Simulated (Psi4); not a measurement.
Input for Psi4:
```
memory 2 GB

molecule {
0 1
B    -0.00000000   -0.00000000   -1.22002676
Cl    0.00000000    0.00000000    0.35883140
}

set {
  basis cc-pvdz
  reference uks
}

energy('tpss')
print_variables()
```

Question: What does this run give for the total energy, dipole moment?

Answer: 
The total energy comes out as -485.0001 Eh and the dipole moment is 2.57 D.
